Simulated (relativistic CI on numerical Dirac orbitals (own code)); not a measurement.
Method of calculation: Dirac-Coulomb-Breit CI, separate exchange-only KLI orbitals for each configuration, a model potential for QED, unscaled Slater integrals (own radial code, finite nucleus).

The strongest absorption lines from the ground level of an ion, among the configurations computed and to levels below about 10300 eV (vacuum wavelength in nm, gf): 0.13668 (0.063), 0.16462 (1.3), 0.16966 (0.14), 0.17378 (4.1), 0.18680 (4.5), 0.21719 (0.15), 0.22524 (0.77), 0.24829 (0.31).

Task: Which ion is it?
A. Ts XC
B. Ts XCII
C. Lr LXXVI
D. Ds LXXXIII

Result: A. Ts XC has 28 electrons and the ground level 3p⁶3d¹⁰ ¹S0; the strongest line goes to 3p⁶3d⁹4f ¹P°1. The pattern of lines fixes the number of electrons, and along that sequence the line energies rise steadily with the charge (about as its square where n changes within one kind of shell, about linearly where n is kept but much faster in heavy ions where fine structure, which grows about as Z⁴, sets the gap, and irregularly where shells cross), which fixes Z. Configurations outside the model, such as inner-shell arrays, can give stronger lines. At this charge energies of transitions that change n are usually good to better than 1 %, and those within a shell (Δn = 0) to a few per cent.

LS names give the leading component of a level, which can be under half, so a name can repeat, a term be missing and a line seem to break the LS rules.

Run time: the run behind this needed 1.4 s of wall time on one thread (processor not recorded).
